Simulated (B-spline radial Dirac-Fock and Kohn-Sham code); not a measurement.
# Mt⁶⁸⁺: scattering cross sections and density moments

System: Mt⁶⁸⁺, configuration [Kr] 4d5 (predicted ground configuration).

Method: Dirac-Fock densities. Computed with a radial B-spline solver.

- Sum of ⟨r⟩: 5.498 bohr
- Sum of ⟨r²⟩: 1.139 bohr²
- Sum of ⟨1/r⟩: 944.78 per bohr
- Langevin diamagnetic susceptibility: -0.902 × 10⁻⁶ cm³/mol
- Lamb shielding (α²/3)Σ⟨1/r⟩: 16770 ppm

Coherent scattering is the Thomson cross section weighted by f₀², without anomalous dispersion; incoherent scattering is Klein-Nishina weighted by S. The Lamb formula is the non-relativistic shielding expression. Electron correlation is left out. A dash stands where the photon energy is too low for the impulse approximation behind that column.

```
hν (keV)  coherent (b)  incoherent (b)  incoherent per electron (b)
       1          1117               –                            –
       2          1112               –                            –
       5          1082               –                            –
 17.4793         792.9               –                            –
      20         728.2               –                            –
     200         37.32           13.13                        0.320
     500         7.540           10.87                        0.265
    1000         2.095           8.338                        0.203
```

Incoherent scattering overtakes coherent scattering between 200 and 500 keV.
